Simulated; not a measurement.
**Calibrating r2SCAN-D4/def2-TZVPP on molecular compounds of N**

The vertical ionisation energy (cation less neutral) in eV of 6 molecular compounds of N: x at r2SCAN-D4/def2-TZVPP, y at CCSD(T)/def2-TZVPP. Shapes, held fixed at every level: PBE0-D4/def2-TZVP. Flexible molecules stand in one conformer, not always the lowest. Programs: an electronic-structure code.

| molecule | x (eV) | y (eV) |
| --- | --- | --- |
| C6H15NSi (SMILES C=CCN([SiH3])C(C)C) | 7.85 | 8.19 |
| C4H12ClNSi (SMILES CC(C)N(C)[SiH2]Cl) | 8.42 | 8.73 |
| C2H10BNSi2 (SMILES BN(C=C)[SiH2][SiH3]) | 8.76 | 9.08 |
| C3H14BNSi2 (SMILES BN([SiH2]C)[SiH](C)C) | 9.37 | ? |
| CH8BGeN (SMILES B[N](C)[GeH3]) | 9.63 | 9.95 |
| CH10BNSi2 (SMILES BN([SiH3])[SiH2]C) | 9.84 | 10.42 |

Problem. Fit y = c + s·x to the known rows and predict y for C3H14BNSi2.

Solution. 
1. Means of the 5 rows: x = 8.9000, y = 9.274.
2. Σ(Δx)² = 2.769, Σ(Δx·Δy) = 2.9972, so the slope is 2.9972/2.769 = 1.0824.
3. Intercept: 9.274 − (1.0824) × 8.9000 = -0.359. The largest residual of the fit is 0.13.
4. C3H14BNSi2: -0.359 + 1.0824 × 9.37 = 9.78 eV.

CCSD(T)/def2-TZVPP gives 10.02 eV, so the prediction is off by -0.24 eV, more than the largest residual. Uncorrected, r2SCAN-D4/def2-TZVPP misses C3H14BNSi2 by -0.65 eV, and the other rows by 0.37 on average. The line removes about 60 % of this miss. Left out in turn, the other rows are missed by 0.13 eV on average, so much of the error is systematic among these molecules. Cations run unrestricted. Relativity is left out for Ge. Outer-core shells of Ge are correlated, in sets that cover them unevenly.

Wall time of the runs with 12 to 23 atoms in the input: r2SCAN-D4/def2-TZVPP single point (6 runs), 2.9 to 12 s each on 2 to 4 threads, plus one NVIDIA H100 GPU for 5 of the runs; CCSD(T)/def2-TZVPP single point (6 runs), 3.3 to 35 s each on one NVIDIA H100 GPU, with 2 to 4 threads. They ran on 2 to 4 threads of AMD EPYC 7R13 (where recorded), plus one NVIDIA H100 GPU for 11 of the runs. This isn't a like-for-like benchmark. Some hosts and some GPUs were shared with other jobs. The program was a development build.
